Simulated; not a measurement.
Values are calculated unless marked as measured or tabulated.
Pa, 91 electrons, occupied as [Hg] 5f3 6p5 6d1 7s2 (not the ground configuration).

Level of theory: Dirac Kohn-Sham, revPBE, spin-unpolarised, spherical densities, finite nucleus; open shells fill j = l - 1/2 first; Fermi nuclear charge, rms radius 5.6995 fm (a radial shooting solver on a logarithmic mesh with Libxc functionals).

Energy parts (hartree):
| part | energy |
|---|---|
| total | -27286.2674 |
| kinetic | 33180.4668 |
| electron-nucleus | -70206.7506 |
| Hartree | 10209.4879 |
| exchange-correlation | -469.4714 |

Orbitals (lengths in bohr, moments of r in powers of bohr; r(max) is where P^2 peaks; r(90%) holds 90 % of the orbital's charge):
| orbital | occ. | eigenvalue (hartree) | r(max) | r(90%) | <r^4> | <r> |
|---|---|---|---|---|---|---|
| 1s1/2 | 2 | -4139.068 | 0.008290 | 0.0257 | 2.080e-07 | 0.01388 |
| 2s1/2 | 2 | -769.8102 | 0.04938 | 0.0909 | 0.00002838 | 0.05750 |
| 2p1/2 | 2 | -742.7161 | 0.03532 | 0.0788 | 0.00001626 | 0.04661 |
| 2p3/2 | 4 | -609.5046 | 0.04413 | 0.0922 | 0.00003017 | 0.05669 |
| 3s1/2 | 2 | -193.5057 | 0.1393 | 0.221 | 0.001010 | 0.1496 |
| 3p1/2 | 2 | -181.0366 | 0.1290 | 0.213 | 0.0008572 | 0.1406 |
| 3p3/2 | 4 | -150.4353 | 0.1465 | 0.238 | 0.001345 | 0.1588 |
| 3d3/2 | 4 | -130.3566 | 0.1128 | 0.213 | 0.0008546 | 0.1370 |
| 3d5/2 | 6 | -124.1097 | 0.1174 | 0.220 | 0.0009730 | 0.1424 |
| 4s1/2 | 2 | -48.86444 | 0.3103 | 0.467 | 0.02065 | 0.3258 |
| 4p1/2 | 2 | -43.23508 | 0.3062 | 0.470 | 0.02107 | 0.3242 |
| 4p3/2 | 4 | -35.30429 | 0.3403 | 0.521 | 0.03181 | 0.3605 |
| 4d3/2 | 4 | -26.24715 | 0.3284 | 0.531 | 0.03370 | 0.3578 |
| 4d5/2 | 6 | -24.78355 | 0.3382 | 0.546 | 0.03780 | 0.3688 |
| 4f5/2 | 6 | -12.89259 | 0.2888 | 0.559 | 0.04149 | 0.3597 |
| 4f7/2 | 8 | -12.51536 | 0.2931 | 0.567 | 0.04390 | 0.3651 |
| 5s1/2 | 2 | -10.68365 | 0.6478 | 0.965 | 0.3832 | 0.6835 |
| 5p1/2 | 2 | -8.51774 | 0.6674 | 1.01 | 0.4647 | 0.7123 |
| 5p3/2 | 4 | -6.67797 | 0.7393 | 1.13 | 0.7101 | 0.7918 |
| 5d3/2 | 4 | -3.50069 | 0.8034 | 1.30 | 1.254 | 0.8937 |
| 5d5/2 | 6 | -3.23037 | 0.8273 | 1.35 | 1.427 | 0.9225 |
| 5f5/2 | 3 | -0.06301 | 1.117 | 2.83 | 43.01 | 1.673 |
| 5f7/2 | 0 | -0.03932 | 1.142 | 3.02 | 63.69 | 1.765 |
| 6s1/2 | 2 | -1.63574 | 1.392 | 2.16 | 9.644 | 1.522 |
| 6p1/2 | 2 | -1.02318 | 1.526 | 2.46 | 16.16 | 1.710 |
| 6p3/2 | 3 | -0.73084 | 1.722 | 2.83 | 28.02 | 1.952 |
| 6d3/2 | 1 | -0.09348 | 2.437 | 5.16 | 324.6 | 3.273 |
| 6d5/2 | 0 | -0.07732 | 2.572 | 5.54 | 433.9 | 3.494 |
| 7s1/2 | 2 | -0.15139 | 3.595 | 6.07 | 593.4 | 4.160 |

The highest occupied level is 5f5/2 at -1.715 eV. The configuration is held as typed, so some empty levels lie below it. The density falls to 0.001 e/bohr^3 at r = 5.44 bohr. The electron density at the nucleus is 5.727e+06 e/bohr^3. Summed over all electrons, <r^2> = 107.4 bohr^2, which gives a Langevin (diamagnetic) susceptibility term of -85 x 10^-6 cm^3/mol.

Time and hardware: the calculation behind this needed 0.28 s of wall time on one thread (processor not recorded).
